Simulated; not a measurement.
Computed with an electronic-structure code on PBE0-D4/def2-TZVP structures; ΔE is electronic, products minus reactants. CBS: MP2 limit from def2 TZ/QZ plus the TZ coupled-cluster correction, frozen cores. Functionals use def2-TZVPP. B3LYP here is the variant with VWN-RPA as its local correlation; programs differ in this. Elements past krypton have def2 core potentials. For Sn outer-core shells are correlated without core-valence functions, which leaves a few kJ/mol of doubt a bond. Each species was taken in one conformer, which may not be the lowest.

`[AlH2][S][SnH3]` + `CC([SiH3])[SiH2]F` → `C[CH]([SiH3])[SnH3]` + `F[SiH2][S][AlH2]`  (redistribution)

```
             level  ΔE (kJ/mol)  difference from CCSD(T)/CBS
            PBE-D4         19.0                          0.7
          B3LYP-D4         22.1                          3.8
           ωB97X-V         22.2                          3.9
           ωB97M-V         21.9                          3.6
            B2PLYP         20.8                          2.5
               PBE         19.9                          1.6
              PBE0         22.3                          4.0
     HF/def2-TZVPP         31.5                         13.2
    MP2/def2-TZVPP         13.9                         -4.4
SCS-MP2/def2-TZVPP         16.7                         -1.6
   CCSD/def2-TZVPP         18.6                          0.3
     HF/def2-QZVPP         31.7                         13.4
SCS-MP2/def2-QZVPP         17.5                         -0.8
      HF/CBS(def2)         31.7                         13.4
     MP2/CBS(def2)         15.2                         -3.1
    CCSD/CBS(def2)         19.8                          1.5
       CCSD(T)/CBS         18.3                            0
```

Largest T1 diagnostic among the species: 0.013.

In def2-TZVPP, CCSD(T) changes the Hartree–Fock value by −14.5 kJ/mol (the triples alone add −1.6 kJ/mol) and MP2 changes it by −17.6 kJ/mol.

CCSD(T)/CBS has its own doubt, a few kJ/mol and more with outer-core shells, so smaller differences from it don't rank the levels.

Wall-clock times of runs on species here (8 to 14 atoms): PBE-D4/def2-TZVPP single point (4 runs), 3.1 to 3.8 s each on 2 to 4 threads, plus one NVIDIA H100 GPU for one of the runs; wB97X-V/def2-TZVPP single point (4 runs), 2.5 to 12 s each on 2 to 4 threads, plus one NVIDIA H100 GPU for one of the runs; MP2/def2-QZVPP single point (4 runs), 3.7 to 41 s each on 2 to 4 threads, plus one NVIDIA H100 GPU for one of the runs; PBE0-D4/def2-TZVP vibrational analysis (2 runs), 2.2 to 2.3 min each on 2 threads. They ran on AMD EPYC 7R13 or Arm Neoverse V1. The hosts and some GPUs were shared, and the program was a development build.
